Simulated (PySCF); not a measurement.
C5H5F. Atoms are numbered in the order given.

```xyz
11

C     -0.4088     2.5911     0.0000
C     -0.0943     1.3244     0.0000
C      0.1875     0.0346     0.0000
F      1.4669    -0.3706     0.0000
C     -0.8000    -1.0334     0.0000
C     -0.4805    -2.3330     0.0000
H     -0.5447     3.1489    -0.9352
H     -0.5447     3.1489     0.9352
H     -1.8433    -0.7061     0.0000
H      0.5627    -2.6568     0.0000
H     -1.2554    -3.1021     0.0000
```

Coordinates come from a PBE0-D3(BJ)/def2-SVP optimisation. One conformer was computed; it need not be the lowest.

All values below come from r2SCAN/def2-TZVP in PySCF.

ESP charges are fitted to the potential on shells at 1.4 to 2.0 van der Waals radii. Atomic charges (e):

| atom | ESP fit | Mulliken | IAO | meta-Löwdin |
|---|---|---|---|---|
| C1 | -0.46 | -0.25 | ___ | -0.25 |
| C2 | -0.02 | 0.07 | ___ | -0.04 |
| C3 | 0.24 | 0.15 | 0.26 | 0.25 |
| F4 | -0.14 | -0.21 | -0.27 | -0.26 |
| C5 | -0.20 | -0.17 | -0.16 | -0.13 |
| C6 | -0.40 | -0.26 | -0.32 | -0.26 |
| H7 | 0.22 | 0.14 | ___ | 0.15 |
| H8 | 0.22 | 0.14 | ___ | 0.15 |
| H9 | 0.17 | 0.12 | 0.16 | 0.13 |
| H10 | 0.19 | 0.14 | ___ | 0.13 |
| H11 | 0.18 | 0.13 | ___ | 0.13 |

Problem. What belongs in the gaps? (The exact figures need the calculation; the answer reports its results.)

Solution. 
- C1, IAO: -0.31
- C2, IAO: -0.03
- H7, IAO: 0.18
- H8, IAO: 0.18
- H10, IAO: 0.16
- H11, IAO: 0.16

Computed Mayer and Wiberg (Löwdin basis) orders of the bonds:
```csv
bond,Mayer,Wiberg
C1–C2,1.93,2.20
C2–C3,1.70,1.84
C3–F4,1.04,1.69
C3–C5,1.11,1.27
C5–C6,1.83,2.09
C1–H7,0.93,0.86
C1–H8,0.93,0.86
C5–H9,0.96,0.81
C6–H10,0.95,0.89
C6–H11,0.96,0.89
```
